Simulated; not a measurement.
Gas-phase electronic energies from the program, PBE0-D4/def2-TZVP geometries. CCSD(T)/CBS adds triple-zeta CCSD(T) − MP2 to the extrapolated MP2 energy (def2 sets, frozen cores). For Ge outer-core shells are correlated without core-valence functions, which leaves a few kJ/mol of doubt a bond. Scalar relativity is left out up to krypton. One conformer a species, not always the lowest.

`O/C(S)=[CH]\[GeH3]` + `CN[SiH2]F` → `C[N]([GeH3])[SiH2]F` + `C=C(O)S`  (ligand exchange at a Ge–C bond)

`O/C(S)=[CH]\[GeH3]`:

Z-matrix (Å, degrees):
```
Ge
C 1 1.922
H 1 1.538 2 112.0
H 1 1.537 2 111.5 3 122.3
H 1 1.550 2 108.7 3 -119.0
C 2 1.338 1 124.6 3 115.5
H 2 1.084 1 118.4 3 -64.1
S 6 1.757 2 121.5 1 -175.5
O 6 1.347 2 126.5 1 2.6
H 8 1.342 6 95.3 2 -164.8
H 9 0.968 6 108.6 2 3.1
```

`CN[SiH2]F`:

Z-matrix (Å, degrees):
```
C
N 1 1.449
H 1 1.096 2 112.9
H 1 1.094 2 111.2 3 122.0
H 1 1.092 2 109.4 3 -119.7
Si 2 1.693 1 125.5 3 98.3
H 2 1.007 1 113.9 3 -65.7
F 6 1.606 2 114.8 1 -76.1
H 6 1.481 2 108.5 1 41.1
H 6 1.480 2 108.0 1 165.7
```

`C[N]([GeH3])[SiH2]F`:

Cartesian coordinates in Å:
```
C 1.186 -0.314 -0.920
N 0.129 -0.034 0.046
Ge -0.659 1.631 -0.111
Si -0.470 -1.269 1.045
F -1.513 -2.243 0.310
H 1.942 0.478 -0.917
H 0.802 -0.411 -1.942
H 1.696 -1.249 -0.670
H 0.449 2.687 0.051
H -1.724 1.751 0.984
H -1.287 1.773 -1.511
H 0.653 -2.145 1.460
H -1.203 -0.655 2.175
```

`C=C(O)S`:

```xyz
8

C     1.186   -0.562    0.038
C     0.036    0.098   -0.037
O    -0.084    1.375    0.398
S    -1.401   -0.624   -0.771
H     2.081   -0.053    0.373
H     1.235   -1.608   -0.222
H    -0.829    1.785   -0.054
H    -2.223   -0.411    0.274
```

```json
{"species": "`O/C(S)=[CH]\\[GeH3]`", "CCSD(T)/CBS(def2) energy (Eh)": "-2628.73924"}
{"species": "`CN[SiH2]F`", "CCSD(T)/CBS(def2) energy (Eh)": "-485.32263"}
{"species": "`C[N]([GeH3])[SiH2]F`", "CCSD(T)/CBS(def2) energy (Eh)": "-2562.63827"}
{"species": "`C=C(O)S`", "CCSD(T)/CBS(def2) energy (Eh)": "-551.42826"}
```

Problem. Work out ΔE.

Solution. ΔE = (-2562.63827) + (-551.42826) − (-2628.73924) − (-485.32263) = -0.00466 Eh = -0.13 eV.

Largest T1 diagnostic among the species: 0.013.

The D4 term adds −0.04 eV with B3LYP and −0.02 eV with PBE0; it sums over pairs of atoms, weighted by their polarisabilities, and B3LYP, whose exchange is more repulsive, gets the larger term. At CCSD(T), def2-SVP lies −0.04 eV from the extrapolated value and def2-TZVPP −0.01 eV.

B3LYP here is the variant with VWN-RPA as its local correlation; programs differ in this.

Wall-clock times of runs on species here (8 to 13 atoms): PBE0-D4/def2-TZVPP single point (4 runs), 2.9 to 11 s each on 2 to 4 threads, plus one NVIDIA H100 GPU for one of the runs; CCSD(T)/def2-SVP single point (4 runs), 2.5 to 15 s each on 2 to 4 threads, plus one NVIDIA H100 GPU for one of the runs; CCSD(T)/def2-TZVPP single point (4 runs), 12 s to 4.9 min each on 2 to 4 threads, plus one NVIDIA H100 GPU for 2 of the runs; PBE0-D4/def2-TZVP relaxation (4 runs), 22 to 48 s each on 2 to 4 threads, plus one NVIDIA H100 GPU for one of the runs; PBE0-D4/def2-TZVP vibrational analysis (4 runs), 1.7 to 4.5 min each on 2 to 4 threads, plus one NVIDIA H100 GPU for one of the runs. They ran on AMD EPYC 7R13 or Arm Neoverse V1 (where recorded). Some hosts and some GPUs were shared, so the times are rough. The program was a development build.
